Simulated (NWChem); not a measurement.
System: CH$_{3}$NOSi; SMILES O1[SiH2]N=C1

The following NWChem deck was run.

```
start job
memory heap 200 mb stack 900 mb global 1100 mb
geometry units angstroms noautoz
  C     -0.070141    -1.199482     0.000000
  N     -1.156337    -0.487178     0.000000
  Si     0.000896     0.880118     0.000000
  O      1.121553    -0.499160     0.000000
  H      0.013810    -2.307142     0.000000
  H      0.111122     1.713370     1.238695
  H      0.111122     1.713370    -1.238695
end
basis spherical
  C library def2-svpd
  N library def2-svpd
  Si library def2-svpd
  O library def2-svpd
  H library def2-svpd
end
dft
  xc bhlyp
  iterations 150
  vectors input atomic output neutral.movecs
end
task dft energy
charge 1
dft
  odft
  mult 2
  vectors input atomic output cation.movecs
end
task dft energy
charge -1
dft
  odft
  mult 2
  vectors input atomic output anion.movecs
end
task dft energy
```

All runs use the structure optimised with PBE-D3(BJ)/def2-SVP.

Ions are spin-unrestricted doublets at the neutral geometry; other ion states weren't tried.

### Question
Give the results of this calculation. (BHandHLYP/def2-SVPD, vertical spin-unrestricted ions.) Quantities: vertical ionisation energy, ΔSCF (eV); −ε(HOMO) (eV).

### Answer
```
Property                               Value
-------------------------------------  -----
vertical ionisation energy, ΔSCF (eV)  10.50
−ε(HOMO) (eV)                           9.54
```
